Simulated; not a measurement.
Consider the homolysis of the C–Si bond: `C[Si](Cl)(Cl)C#N` → `[CH3]`• + `N#C[Si](Cl)Cl`•.

Gas-phase electronic energies from the program, PBE0-D4/def2-TZVP geometries. CCSD(T)/CBS is the MP2 limit (def2-TZVPP, def2-QZVPP) plus CCSD(T) − MP2 in def2-TZVPP, frozen cores. This one scheme is used for every species. DFT in def2-TZVPP. Open shells (•) are unrestricted, without spin–orbit coupling.

What is ΔE at CCSD(T)/CBS? (Estimate.)

The program gave: +4.34 eV.

What do these levels give: LDA (SPW92), PBE0-D4, r2SCAN0-D4, CAM-B3LYP-D4, B2PLYP, PBE, revPBE, r2SCAN, LC-ωPBE, CCSD/def2-SVP, CCSD/def2-TZVPP, CCSD/CBS(def2)? (An estimate is asked.)

The calculation gave: LDA (SPW92) 4.71, PBE0-D4 4.15, r2SCAN0-D4 3.99, CAM-B3LYP-D4 4.17, B2PLYP 4.10, PBE 4.01, revPBE 3.77, r2SCAN 3.93, LC-ωPBE 4.15, CCSD/def2-SVP 4.07, CCSD/def2-TZVPP 4.16, CCSD/CBS(def2) 4.26 eV.

Largest T1 diagnostic among the species: 0.017.

From PBE to PBE0 (25 % exact exchange), in def2-TZVPP and without D4, ΔE moves by +0.06 eV. Leaving LDA and LC-ωPBE aside and taking each functional with its dispersion term where it has one, the values, not all of them listed here, spread over 0.44 eV, from BLYP-D4 to ωB97M-V. LDA lies +0.71 eV from PBE without D4, its usual overbinding. At CCSD(T), def2-SVP lies −0.22 eV from the extrapolated value and def2-TZVPP −0.10 eV: correlation converges slowly with the basis, and small sets miss more of it in the bonded molecule than in its fragments.

Wall-clock times of runs on species here (4 to 9 atoms): BLYP-D4/def2-TZVPP single point (3 runs), 0.4 to 3.1 s each on 2 to 4 threads; PBE0-D4/def2-TZVP vibrational analysis (3 runs), 3.1 to 79 s each on 2 to 4 threads, plus one NVIDIA H100 GPU for one of the runs. The processor was AMD EPYC 7R13 (where recorded). Some hosts and some GPUs were shared with other jobs. The program was a development build.
